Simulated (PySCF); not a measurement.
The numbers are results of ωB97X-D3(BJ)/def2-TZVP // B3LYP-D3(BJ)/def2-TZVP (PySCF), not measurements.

```python
import json, numpy as np
from pyscf import gto, dft
from fastk import lowrank_exchange
atoms = """
Ga     0.000021    -0.000178     0.000587
H      1.569227    -0.017852    -0.006639
H     -0.768730     1.367950     0.016508
H     -0.800521    -1.349918    -0.010456
"""
def scf(charge, spin, dm0=None):
    mol = gto.M(atom=atoms, basis='def2-tzvp', ecp={}, charge=charge, spin=spin, verbose=4, max_memory=3780)
    mf = dft.KS(mol, xc='wb97x-d3bj').density_fit(auxbasis="def2-universal-jkfit")
    mf.grids.level = 3
    mf.conv_tol = 1e-8
    mf.max_cycle = 60
    mf.kernel(dm0)
    if not mf.converged:
        mf = mf.newton().run(mf.mo_coeff, mf.mo_occ).undo_soscf()
    return mf
mf = scf(0, 0)
lowrank_exchange(mf)  # same exchange matrices as the stock routine, built faster for response steps
e, occ = np.ravel(mf.mo_energy), np.ravel(mf.mo_occ)
ev = 27.211386245988
occupied, empty = np.sort(e[occ > 0]) * ev, np.sort(e[occ == 0]) * ev
print("highest occupied levels (eV):", np.round(occupied[-6:], 3))
print("lowest empty levels (eV):", np.round(empty[:6], 3))
res = dict(converged=bool(mf.converged), energy=mf.e_tot, dispersion=float(mf.get_dispersion()) if mf.do_disp() else 0.0, nlc=bool(mf.do_nlc()), nao=mf.mol.nao, cycles=mf.cycles,
           occupied=occupied[-8:].tolist(), empty=empty[:8].tolist(), dipole=mf.dip_moment().tolist(), s2=float(mf.spin_square()[0]),
           mulliken=mf.mulliken_pop(verbose=3)[1].tolist(), meta_lowdin=mf.mulliken_meta(verbose=3)[1].tolist())
mf.grids = dft.gen_grid.Grids(mf.mol).set(level=1).build()  # coarser grid for the response steps
dm = mf.make_rdm1()
res["vertical"] = []
for charge, spin in [(1, 1)]:
    ion = scf(charge, spin, np.array([dm / 2, dm / 2]) if dm.ndim == 2 else dm.sum(0))
    res["vertical"].append(dict(charge=charge, spin=spin, energy=ion.e_tot, converged=bool(ion.converged), s2=float(ion.spin_square()[0]), homo=float(np.ravel(ion.mo_energy)[np.ravel(ion.mo_occ) > 0].max() * ev)))
json.dump(res, open("result.json", "w"))
```

Output (fastk is a local helper that only speeds up exchange builds; the second block of atomic charges is the meta-Löwdin one):

```
nuclear repulsion = 31.9432162118523
number of shells = 28
number of NR pGTOs = 124
number of NR cGTOs = 66
basis = def2-tzvp
ecp = {}

******** <class 'pyscf.df.df_jk.DFRKS'> ********
method = DFRKS
initial guess = minao
damping factor = 0
level_shift factor = 0
DIIS = <class 'pyscf.scf.diis.CDIIS'>
diis_start_cycle = 1
diis_space = 8
diis_damp = 0
SCF conv_tol = 1e-08
SCF conv_tol_grad = None
SCF max_cycles = 60
direct_scf = False
XC library pyscf.dft.libxc version 7.1.2
    S. Lehtola, C. Steigemann, M. J. T. Oliveira, and M. A. L. Marques,  SoftwareX 7, 1–5 (2018)
XC functionals = wb97x-d3bj
    N. Mardirossian and M. Head-Gordon,  Phys. Chem. Chem. Phys. 16, 9904–9924 (2014)
radial grids:
    Treutler-Ahlrichs [JCP 102, 346 (1995); DOI:10.1063/1.469408] (M4) radial grids

becke partition: Becke, JCP 88, 2547 (1988); DOI:10.1063/1.454033
grids dens level: 3
symmetrized grids: False
small_rho_cutoff = 0
Initial guess from minao.
tot grids = 50328
******** <class 'pyscf.df.df.DF'> ********
auxbasis = def2-universal-jkfit
Create RSH-DF object <pyscf.df.df.DF object at 0x5ec1c5aecd0> for omega=0.3
******** <class 'pyscf.df.df.DF'> ********
auxbasis = auxmol.basis = def2-universal-jkfit
Calc dispersion correction with DFTD3.
Parameters: xc=wb97x, version=d3bj, atm=False
init E= -1925.83141181822
  HOMO = -0.334232910735823  LUMO = -0.0362444902595653  gap/eV = 8.10868
cycle= 1 E= -1926.55287874067  delta_E= -0.721  |g|= 0.638  |ddm|= 1.34
  HOMO = -0.420556516443602  LUMO = -0.0172444539936993  gap/eV = 10.97468
cycle= 2 E= -1926.55198068112  delta_E= 0.000898  |g|= 0.726  |ddm|= 0.57
  HOMO = -0.409048122045108  LUMO = -0.00153091798094263  gap/eV = 11.08911
cycle= 3 E= -1926.5892946861  delta_E= -0.0373  |g|= 0.0152  |ddm|= 0.277
  HOMO = -0.407837065317809  LUMO = 0.00339795738449666  gap/eV = 11.19027
cycle= 4 E= -1926.58944614877  delta_E= -0.000151  |g|= 0.00703  |ddm|= 0.0328
  HOMO = -0.408398035845779  LUMO = 0.00275989609514404  gap/eV = 11.18818
cycle= 5 E= -1926.58945748674  delta_E= -1.13e-05  |g|= 0.000818  |ddm|= 0.00892
  HOMO = -0.40835237001231  LUMO = 0.00277534494046794  gap/eV = 11.18735
cycle= 6 E= -1926.5894576818  delta_E= -1.95e-07  |g|= 7.52e-05  |ddm|= 0.00113
  HOMO = -0.408364222589651  LUMO = 0.0027700442378169  gap/eV = 11.18753
cycle= 7 E= -1926.58945768782  delta_E= -6.02e-09  |g|= 1.15e-05  |ddm|= 0.00019
  HOMO = -0.408364088411714  LUMO = 0.00277090779109823  gap/eV = 11.18755
Extra cycle  E= -1926.58945768792  delta_E= -1.03e-10  |g|= 4.51e-06  |ddm|= 3.56e-05
converged SCF energy = -1926.58945768792
highest occupied levels (eV): [-25.866 -25.682 -25.682 -15.608 -11.114 -11.112]
lowest empty levels (eV): [0.075 3.23  3.706 3.708 6.07  6.788]
Calc dispersion correction with DFTD3.
Parameters: xc=wb97x, version=d3bj, atm=False
Dipole moment(X, Y, Z, Debye):  0.00015, -0.00108,  0.00284
 ** Mulliken atomic charges  **
charge of    0Ga =      0.26928
charge of    1H =     -0.08975
charge of    2H =     -0.08979
charge of    3H =     -0.08973
 ** Mulliken atomic charges  **
charge of    0Ga =      0.26249
charge of    1H =     -0.08750
charge of    2H =     -0.08752
charge of    3H =     -0.08747
tot grids = 14832

nuclear repulsion = 31.9432162118523
number of shells = 28
number of NR pGTOs = 124
number of NR cGTOs = 66
basis = def2-tzvp
ecp = {}

******** <class 'pyscf.df.df_jk.DFUKS'> ********
method = DFUKS
initial guess = minao
damping factor = 0
level_shift factor = 0
DIIS = <class 'pyscf.scf.diis.CDIIS'>
diis_start_cycle = 1
diis_space = 8
diis_damp = 0
SCF conv_tol = 1e-08
SCF conv_tol_grad = None
SCF max_cycles = 60
direct_scf = False
number electrons alpha = 17  beta = 16
XC library pyscf.dft.libxc version 7.1.2
    S. Lehtola, C. Steigemann, M. J. T. Oliveira, and M. A. L. Marques,  SoftwareX 7, 1–5 (2018)
XC functionals = wb97x-d3bj
    N. Mardirossian and M. Head-Gordon,  Phys. Chem. Chem. Phys. 16, 9904–9924 (2014)
radial grids:
    Treutler-Ahlrichs [JCP 102, 346 (1995); DOI:10.1063/1.469408] (M4) radial grids

becke partition: Becke, JCP 88, 2547 (1988); DOI:10.1063/1.454033
grids dens level: 3
symmetrized grids: False
small_rho_cutoff = 0
tot grids = 50328
******** <class 'pyscf.df.df.DF'> ********
auxbasis = def2-universal-jkfit
Create RSH-DF object <pyscf.df.df.DF object at 0x5ebf36c9650> for omega=0.3
******** <class 'pyscf.df.df.DF'> ********
auxbasis = auxmol.basis = def2-universal-jkfit
Calc dispersion correction with DFTD3.
Parameters: xc=wb97x, version=d3bj, atm=False
init E= -1926.58945768792
  alpha nocc = 17  HOMO = -0.40836401840816  LUMO = 0.00277101823329051

WARN: beta  nocc = 16  HOMO -0.408419643723421 >= LUMO -0.40836401840816

WARN: HOMO -0.40836401840816 >= LUMO -0.40836401840816

cycle= 1 E= -1926.13894400351  delta_E= 0.451  |g|= 0.158  |ddm|= 0.376
  alpha nocc = 17  HOMO = -0.687854602418176  LUMO = -0.256871234801567
  beta  nocc = 16  HOMO = -0.665992087093584  LUMO = -0.490518610552463
  HOMO = -0.665992087094  LUMO = -0.490518610552  gap/eV = 4.77488
cycle= 2 E= -1926.16490087483  delta_E= -0.026  |g|= 0.0965  |ddm|= 0.267
  alpha nocc = 17  HOMO = -0.683026220512178  LUMO = -0.237421528998841
  beta  nocc = 16  HOMO = -0.65677131999144  LUMO = -0.45451636053189
  HOMO = -0.656771319991  LUMO = -0.454516360532  gap/eV = 5.50364
cycle= 3 E= -1926.16714217048  delta_E= -0.00224  |g|= 0.052  |ddm|= 0.0631
  alpha nocc = 17  HOMO = -0.680131748528195  LUMO = -0.2306289162524
  beta  nocc = 16  HOMO = -0.651583196574424  LUMO = -0.437493265195013
  HOMO = -0.651583196574  LUMO = -0.437493265195  gap/eV = 5.82568
cycle= 4 E= -1926.16789664345  delta_E= -0.000754  |g|= 0.00927  |ddm|= 0.0344
  alpha nocc = 17  HOMO = -0.676850073362239  LUMO = -0.230423542477583
  beta  nocc = 16  HOMO = -0.648503567356007  LUMO = -0.434332719711962
  HOMO = -0.648503567356  LUMO = -0.434332719712  gap/eV = 5.82789
cycle= 5 E= -1926.16805313741  delta_E= -0.000156  |g|= 0.00341  |ddm|= 0.0178
  alpha nocc = 17  HOMO = -0.677254609995576  LUMO = -0.231019450277331
  beta  nocc = 16  HOMO = -0.649133150079018  LUMO = -0.433549674550164
  HOMO = -0.649133150079  LUMO = -0.43354967455  gap/eV = 5.86633
cycle= 6 E= -1926.1680892538  delta_E= -3.61e-05  |g|= 0.00133  |ddm|= 0.00971
  alpha nocc = 17  HOMO = -0.677116512480509  LUMO = -0.231100513491609
  beta  nocc = 16  HOMO = -0.64924008415129  LUMO = -0.43343029703253
  HOMO = -0.649240084151  LUMO = -0.433430297033  gap/eV = 5.87248
cycle= 7 E= -1926.16809420321  delta_E= -4.95e-06  |g|= 0.000532  |ddm|= 0.00329
  alpha nocc = 17  HOMO = -0.676943140311742  LUMO = -0.231116252925932
  beta  nocc = 16  HOMO = -0.649278634019758  LUMO = -0.433418756775427
  HOMO = -0.64927863402  LUMO = -0.433418756775  gap/eV = 5.87385
cycle= 8 E= -1926.16809560055  delta_E= -1.4e-06  |g|= 0.000316  |ddm|= 0.00164
  alpha nocc = 17  HOMO = -0.676899314212043  LUMO = -0.231107956865976
  beta  nocc = 16  HOMO = -0.649305154245333  LUMO = -0.433408320509251
  HOMO = -0.649305154245  LUMO = -0.433408320509  gap/eV = 5.87485
cycle= 9 E= -1926.16809625291  delta_E= -6.52e-07  |g|= 0.00024  |ddm|= 0.00106
  alpha nocc = 17  HOMO = -0.676910092802917  LUMO = -0.231100710566725
  beta  nocc = 16  HOMO = -0.6493091477793  LUMO = -0.433403754889309
  HOMO = -0.649309147779  LUMO = -0.433403754889  gap/eV = 5.87508
cycle= 10 E= -1926.1680968848  delta_E= -6.32e-07  |g|= 0.000232  |ddm|= 0.00105
  alpha nocc = 17  HOMO = -0.676937481518824  LUMO = -0.231102515298991
  beta  nocc = 16  HOMO = -0.649311315167498  LUMO = -0.433401063145288
  HOMO = -0.649311315167  LUMO = -0.433401063145  gap/eV = 5.87522
cycle= 11 E= -1926.16809738807  delta_E= -5.03e-07  |g|= 0.00023  |ddm|= 0.000832
  alpha nocc = 17  HOMO = -0.677069192785254  LUMO = -0.231102411623516
  beta  nocc = 16  HOMO = -0.649322267377444  LUMO = -0.433384707003085
  HOMO = -0.649322267377  LUMO = -0.433384707003  gap/eV = 5.87596
cycle= 12 E= -1926.16809962928  delta_E= -2.24e-06  |g|= 0.000225  |ddm|= 0.00374
  alpha nocc = 17  HOMO = -0.677970553991914  LUMO = -0.231095151217307
  beta  nocc = 16  HOMO = -0.649980936008182  LUMO = -0.432633621101886
  HOMO = -0.649980936008  LUMO = -0.432633621102  gap/eV = 5.91432
cycle= 13 E= -1926.1681177363  delta_E= -1.81e-05  |g|= 0.000517  |ddm|= 0.035
  alpha nocc = 17  HOMO = -0.67786354980932  LUMO = -0.231096060665394
  beta  nocc = 16  HOMO = -0.64980746002362  LUMO = -0.432827208158238
  HOMO = -0.649807460024  LUMO = -0.432827208158  gap/eV = 5.90433
cycle= 14 E= -1926.16811523584  delta_E= 2.5e-06  |g|= 0.0004  |ddm|= 0.0057
  alpha nocc = 17  HOMO = -0.67788551038597  LUMO = -0.231097319310123
  beta  nocc = 16  HOMO = -0.649870072927643  LUMO = -0.432761614562378
  HOMO = -0.649870072928  LUMO = -0.432761614562  gap/eV = 5.90782
cycle= 15 E= -1926.16811583485  delta_E= -5.99e-07  |g|= 0.000439  |ddm|= 0.00135
  alpha nocc = 17  HOMO = -0.678254165598704  LUMO = -0.231090733916445
  beta  nocc = 16  HOMO = -0.649629545350473  LUMO = -0.432962530834145
  HOMO = -0.64962954535  LUMO = -0.432962530834  gap/eV = 5.89581
cycle= 16 E= -1926.16812101402  delta_E= -5.18e-06  |g|= 0.000278  |ddm|= 0.0115
  alpha nocc = 17  HOMO = -0.6787611973877  LUMO = -0.231099827915927
  beta  nocc = 16  HOMO = -0.650925134858875  LUMO = -0.431589103662247
  HOMO = -0.650925134859  LUMO = -0.431589103662  gap/eV = 5.96844
cycle= 17 E= -1926.16813250512  delta_E= -1.15e-05  |g|= 0.00116  |ddm|= 0.0463
  alpha nocc = 17  HOMO = -0.678852893200516  LUMO = -0.231093392695765
  beta  nocc = 16  HOMO = -0.650079878909152  LUMO = -0.432456148074728
  HOMO = -0.650079878909  LUMO = -0.432456148075  gap/eV = 5.92184
cycle= 18 E= -1926.16813166348  delta_E= 8.42e-07  |g|= 0.000547  |ddm|= 0.0115
  alpha nocc = 17  HOMO = -0.679328832836756  LUMO = -0.231083445520524
  beta  nocc = 16  HOMO = -0.64883347271223  LUMO = -0.433687399025
  HOMO = -0.648833472712  LUMO = -0.433687399025  gap/eV = 5.85442
cycle= 19 E= -1926.16813362937  delta_E= -1.97e-06  |g|= 0.000381  |ddm|= 0.0102
  alpha nocc = 17  HOMO = -0.678990018702845  LUMO = -0.231094508725738
  beta  nocc = 16  HOMO = -0.650641294373765  LUMO = -0.431861540324253
  HOMO = -0.650641294374  LUMO = -0.431861540324  gap/eV = 5.95330
cycle= 20 E= -1926.16813450215  delta_E= -8.73e-07  |g|= 0.000934  |ddm|= 0.0264
  alpha nocc = 17  HOMO = -0.679234255691037  LUMO = -0.231087004463065
  beta  nocc = 16  HOMO = -0.649695653269779  LUMO = -0.432813660258756
  HOMO = -0.64969565327  LUMO = -0.432813660259  gap/eV = 5.90166
cycle= 21 E= -1926.16813542852  delta_E= -9.26e-07  |g|= 0.00025  |ddm|= 0.00533
  alpha nocc = 17  HOMO = -0.67935695180577  LUMO = -0.231083715026076
  beta  nocc = 16  HOMO = -0.649218255890431  LUMO = -0.433297225713501
  HOMO = -0.64921825589  LUMO = -0.433297225714  gap/eV = 5.87551
cycle= 22 E= -1926.16813548528  delta_E= -5.68e-08  |g|= 9.55e-05  |ddm|= 0.000566
  alpha nocc = 17  HOMO = -0.679308710122117  LUMO = -0.231085025209155
  beta  nocc = 16  HOMO = -0.649410862913613  LUMO = -0.433105422886663
  HOMO = -0.649410862914  LUMO = -0.433105422887  gap/eV = 5.88597
cycle= 23 E= -1926.16813550521  delta_E= -1.99e-08  |g|= 4.49e-05  |ddm|= 0.00243
  alpha nocc = 17  HOMO = -0.679322895897212  LUMO = -0.23108475380556
  beta  nocc = 16  HOMO = -0.649353732875643  LUMO = -0.433163348462186
  HOMO = -0.649353732876  LUMO = -0.433163348462  gap/eV = 5.88284
cycle= 24 E= -1926.1681355081  delta_E= -2.9e-09  |g|= 3.83e-06  |ddm|= 0.000366
  alpha nocc = 17  HOMO = -0.679324519455359  LUMO = -0.231084567853844
  beta  nocc = 16  HOMO = -0.649349309611576  LUMO = -0.433167702997697
  HOMO = -0.649349309612  LUMO = -0.433167702998  gap/eV = 5.88260
Extra cycle  E= -1926.16813550813  delta_E= -2.16e-11  |g|= 1.7e-06  |ddm|= 5.36e-06
converged SCF energy = -1926.16813550813  <S^2> = 0.761661  2S+1 = 2.0116272
```

Cost: roughly 12 core-seconds.
